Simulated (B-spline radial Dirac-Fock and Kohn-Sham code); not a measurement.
The M4-N67N67 Auger spectrum of Fm⁷⁺

System: Fm⁷⁺ in the configuration 1s2 2s2 2p6 3s2 3p6 3d10 4s2 4p6 4d10 4f14 5s2 5p6 5d10 5f7 6s2 6p6.

These are calculated numbers from a radial atomic solver; the model is relaxed Dirac-Fock hole states (ΔSCF) with Breit and QED corrections and a finite nucleus. The two-hole levels come from diagonalising the Coulomb interaction among the jj configurations; intensities are independent-particle Coulomb rates. Kinetic energies are from the vacuum level. Correlation energy is missing from these numbers. Open outer shells are spectators and are not coupled to the holes.

```
kinetic energy (eV)  J  leading jj holes (weight)  leading LS term (weight)  intensity (%)
             3382.5  0                N6N6 (0.96)                ¹S0 (0.63)            0.8
             3396.3  2                N6N6 (0.96)                ¹D2 (0.46)            4.5
             3402.0  4                N6N6 (0.99)                ³H4 (0.68)           20.5
             3409.0  1                N6N7 (1.00)                ³P1 (1.00)            0.5
             3411.0  6                N6N7 (0.98)                ¹I6 (0.94)           50.9
             3412.8  2                N6N7 (0.94)                ³P2 (0.57)            0.9
             3418.5  3                N6N7 (1.00)                ³F3 (1.00)            2.6
             3419.0  4                N6N7 (0.99)                ¹G4 (0.36)            7.4
             3420.1  0                N7N7 (0.96)                ³P0 (0.63)            0.0
             3421.1  5                N6N7 (1.00)                ³H5 (1.00)           11.1
             3430.4  2                N7N7 (0.97)                ¹D2 (0.53)            0.4
             3436.7  4                N7N7 (1.00)                ³F4 (0.60)            0.2
             3438.3  6                N7N7 (0.98)                ³H6 (0.94)            0.1
```

The strongest line, by its leading LS label ¹I6, lies at 3411.0 eV. The mean weight of the leading component is 0.98 in jj and 0.72 in LS coupling, so jj labels describe these levels better.

Run: 90 s of CPU time on 1 thread of Neoverse-N1 (shared host), peak memory 0.62 GiB.
